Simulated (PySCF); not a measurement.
Structure problem from calculated spectra and properties.

Formula: C2H6BF3Te.

- Rotational structure: rotational constants A, B, C: 2.146, 1.024, 0.970 GHz [PBE0-D3(BJ)/def2-SVP]
- Dipole: 3.99 D [CAM-B3LYP/def2-SVPD]
- UV, strongest line: among the 10 lowest singlet transitions: S9 at 7.83 eV (158 nm, f = 0.262) [TDDFT CAM-B3LYP/def2-SVPD]
- 1H NMR: chemical shifts (computed TMS as zero) by class: 1.62 (6 H) ppm [GIAO B3LYP/pcSseg-1 (def2-TZVP on Te)]
- NMR, other nuclei: isotropic shieldings of nuclei other than C and H, by class: 92 (1 B), 295 (3 F) ppm [GIAO B3LYP/pcSseg-1 (def2-TZVP on Te)]
- 13C NMR: chemical shifts (computed TMS as zero) by class: 8.2 (2 C) ppm [GIAO B3LYP/pcSseg-1 (def2-TZVP on Te)]
- Polarisability: 82.9 au [CAM-B3LYP/def2-SVPD]
- Valence photoelectron: vertical ionisation energy: 9.07 eV [ΔSCF CAM-B3LYP/def2-SVPD]

Electronic properties: PySCF, gas phase, density fitting. Levels stand in brackets. Geometry: PBE0-D3(BJ)/def2-SVP; no solvent, vibrations or thermal averaging. Atoms past krypton carry effective core potentials; spin–orbit coupling is left out. Each NMR value is the plain mean over a class of atoms that symmetry, rotation or inversion makes alike.

**Question.** What is the compound? Reason from the data.

**Answer.** 2 carbons fall into 1 class: carbon bonded to Te and 3 H (8.2 ppm, 2 C). All hydrogens form one class (1.62 ppm): hydrogen on carbon. The other shieldings belong to: 92 ppm, boron bonded to 3 F and Te; 295 ppm, fluorine bonded to B. By its constants the optimised geometry is an asymmetric top. Structure: B(TeMe2)F3, `C[Te](C)->B(F)(F)F`. The assignments are read from this structure; whether some other isomer fits the data as well wasn't checked. NMR values of atoms bound to Te lack the spin–orbit term that these neighbours bring.

Wall time of the runs with 13 atoms in the input: B3LYP/pcSseg-1 Te:def2-TZVP NMR shielding, 21 s; TDDFT CAM-B3LYP/def2-SVPD, 1.8 min; PBE0-D3(BJ)/def2-SVP geometry optimisation, 1.9 min. They ran on one thread of Arm Neoverse V1. The times give a sense of scale, and aren't a controlled comparison. The hosts were shared with other jobs.
